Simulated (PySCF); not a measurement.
Input of a run (PBE0-D3(BJ)/def2-SVP geometry optimisation, gas phase (PySCF 2.14.0)), started from GFN2-xTB:
```
{"job": {"xc": "PBE0", "basis": "def2-SVP", "d3": "d3bj", "grid": 1, "shake": 0.01, "kind": "geom"}, "charge": 0, "multiplicity": 1}
Cl     3.660880    -1.153740    -0.227480
C      2.374120     0.092990    -0.409340
Ge     0.615950    -0.755470     0.092680
O     -0.275840     0.075610     1.366470
C     -1.456220     0.692750     0.814380
C     -1.808100     0.029530    -0.514120
O     -0.600230    -0.408740    -1.129930
H      2.646190     0.935380     0.241140
H      2.371870     0.435490    -1.422690
H      0.784040    -2.215990     0.483320
H     -1.251160     1.758200     0.674510
H     -2.265250     0.598820     1.547690
H     -2.329740     0.732590    -1.197720
H     -2.473670    -0.832500    -0.326670
```

Output (energies in Eh, forces in Eh/bohr):
```
step   0  E = -2804.88959571  max force = 0.024878
step   1  E = -2804.89351034  max force = 0.011114
step   2  E = -2804.89407140  max force = 0.002429
step   3  E = -2804.89417283  max force = 0.001214
step   4  E = -2804.89423605  max force = 0.001937
step   5  E = -2804.89428919  max force = 0.001392
step   6  E = -2804.89430560  max force = 0.000691
step   7  E = -2804.89431319  max force = 0.000354
optimisation converged
```

Task: Summarise the run.

Result: The energy falls by 0.128 eV over 8 energy and gradient evaluations, the largest force component goes from 0.0249 to 3.5e-04 Eh/bohr, and the atoms move by 0.134 Å rms after alignment. The bond that changes most is C2–Ge3 (ends: sp3 C–Cl carbon; germanium bonded to C, 2 O and H), which shortens by 0.059 Å. Bonds longer at the end by more than 0.005 Å: 7 of 14; shorter: 5. Among the angles that change most is Cl1–C2–Ge3, from 107.9° to 111.7°. The energy never rose by more than 1e-6 Eh on the way. The first step brought 83 % of the lowering.

Task: What are the final bond lengths?

Result: Cl1–C2 1.782 Å, C2–Ge3 1.956 Å, Ge3–O4 1.792 Å, O4–C5 1.413 Å, C5–C6 1.531 Å, C6–O7 1.413 Å, Ge3–O7 1.792 Å, C2–H8 1.099 Å, C2–H9 1.099 Å, Ge3–H10 1.532 Å, C5–H11 1.108 Å, C5–H12 1.102 Å, C6–H13 1.102 Å, C6–H14 1.108 Å. Numbering counts from 1 in the input's order; the species is `C1[O][GeH]([CH2]Cl)[O]C1`.

The run used 155 basis functions and 52 SCF cycles in all.

PBE0-D3(BJ)/def2-SVP frequencies: not computed here. The numbers are those of one conformer.

Time and hardware: the PBE0-D3(BJ)/def2-SVP geometry optimisation behind this (14 atoms in its input) took 60 s on one thread of AMD EPYC 9R45, with a peak memory of 0.65 GiB. The host was shared, so the time is rough.
